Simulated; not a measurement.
A set of 12 reactions (substitution), with CCSD(T)/CBS values in kJ/mol:

```
                                                                                                             reaction     ΔE
                                                                            `FCO[SiH2]F` + `SS` → `FCSS` + `O[SiH2]F`  -27.6
                                                                   `C[Se]C(F)(F)F` + `OCS` → `CSCO` + `FC(F)(F)[SeH]`   -2.9
                                                            `[CH3][AlH][CH2][TeH]` + HBr → `[CH3][AlH][CH2]Br` + H₂Te   55.2
                                                        `C[Si](F)(F)CO` + `[SH][GeH3]` → `OC[S][GeH3]` + `C[SiH](F)F`   29.8
                                                                                `CC#CCF` + `OC=S` → `CC#COC=S` + `CF`   89.8
`[CH3][Al-]1([CH3])[O]C=CC=[O+]1` + `[CH3][Al]([OH])[OH]` → `[CH3][Al-]1([OH])[O]C=CC=[O+]1` + `[CH3][Al]([CH3])[OH]`   -0.1
                                                                    `CCCC(=O)OC` + `OB(F)F` → `CCOB(F)F` + `COC(C)=O`   42.1
                                                                  `OCC[SiH2]Cl` + `CB(O)S` → `CB(O)SCO` + `C[SiH2]Cl`    0.2
                                                                          `FCNCF` + `NC[SiH3]` → `FCNC[SiH3]` + `NCF`  -16.8
                                                             `[SiH3]O[CH](S)[InH2]` + NH₃ → `NC(S)O[SiH3]` + `[InH3]`   34.1
                                                                              `CBC[SeH]` + CH₃NH₂ → `CNC[SeH]` + `BC`  100.1
                                                     `C#CC(=O)O` + `[OH][GeH2][SiH3]` → `C#C[O][GeH2][SiH3]` + `O=CO`   50.0
```

Program: an electronic-structure code. Geometries: PBE0-D4/def2-TZVP. ΔE: electronic, gas phase. CCSD(T)/CBS adds triple-zeta CCSD(T) − MP2 to the extrapolated MP2 energy (def2 sets, frozen cores). This one scheme is used for every species. DFT in def2-TZVPP. B3LYP here is the variant with VWN-RPA as its local correlation; programs differ in this. Elements past krypton have def2 core potentials. For Br, Ge, In, Se, Te outer-core shells are correlated without core-valence functions, which leaves a few kJ/mol of doubt a bond. Scalar relativity is left out up to krypton. One conformer a species, not always the lowest. Close contacts that the SMILES don't draw, and that count in the energies: Te···Al 2.86 Å in `[CH3][AlH][CH2][TeH]`; Se···B 2.35 Å in `CBC[SeH]`.

(1) Give the mean, mean absolute and largest difference (level minus CCSD(T)/CBS, kJ/mol) for: PBE-D4, ωB97X-V, B2PLYP, PBE0, B3LYP, HF/def2-TZVPP, MP2/def2-TZVPP, CCSD(T)/def2-TZVPP, HF/def2-QZVPP, MP2/def2-QZVPP, SCS-MP2/def2-QZVPP, HF/CBS(def2), MP2/CBS(def2), CCSD/CBS(def2). (Best estimate.)

The largest T1 diagnostic in the set is 0.018, for `OC=S` (customary mark 0.02).

CCSD(T)/CBS is a level of theory with its own doubt, and the functionals carry their triple-zeta basis error, so these figures describe this set and don't rank the functionals.

Answers

(1) Computed: 
```tsv
level	mean	mean absolute	largest
PBE-D4	-3.6	4.6	-10.7
ωB97X-V	-4.9	6.9	-21.4
B2PLYP	-3.4	4.3	-12.1
PBE0	-3.5	4.5	-16.9
B3LYP	-5.4	7.0	-18.5
HF/def2-TZVPP	-7.6	14.0	-40.7
MP2/def2-TZVPP	0.7	1.6	5.0
CCSD(T)/def2-TZVPP	-0.7	2.9	-10.0
HF/def2-QZVPP	-7.6	13.9	-39.9
MP2/def2-QZVPP	1.2	2.8	5.2
SCS-MP2/def2-QZVPP	-0.8	1.7	-4.3
HF/CBS(def2)	-7.6	13.9	-39.8
MP2/CBS(def2)	1.5	3.9	8.6
CCSD/CBS(def2)	-0.4	2.2	-5.0
```

Wall-clock times of runs on species here (2 to 17 atoms): PBE-D4/def2-TZVPP single point (48 runs), 0.3 to 37 s each on 2 to 4 threads, plus one NVIDIA H100 GPU for 5 of the runs; PBE0-D4/def2-TZVPP single point (48 runs), 0.25 to 25 s each on 2 to 4 threads, plus one NVIDIA H100 GPU for 5 of the runs; CCSD(T)/def2-QZVPP single point (10 runs), 3 s to 8 min each on 2 to 4 threads, plus one NVIDIA H100 GPU for one of the runs; PBE0-D4/def2-TZVP relaxation (48 runs), 1.4 s to 2.6 min each on 2 to 4 threads, plus one NVIDIA H100 GPU for 5 of the runs; CCSD(T)/def2-TZVPP single point (48 runs), 0.75 s to 11 min each on 2 to 4 threads, plus one NVIDIA H100 GPU for 6 of the runs; PBE0-D4/def2-TZVP vibrational analysis (37 runs), 1.5 s to 6.8 min each on 2 to 4 threads, plus one NVIDIA H100 GPU for one of the runs. They ran on various AMD EPYC, Arm Neoverse and Intel Xeon processors (where recorded). Some hosts and some GPUs were shared, and the program was a development build.
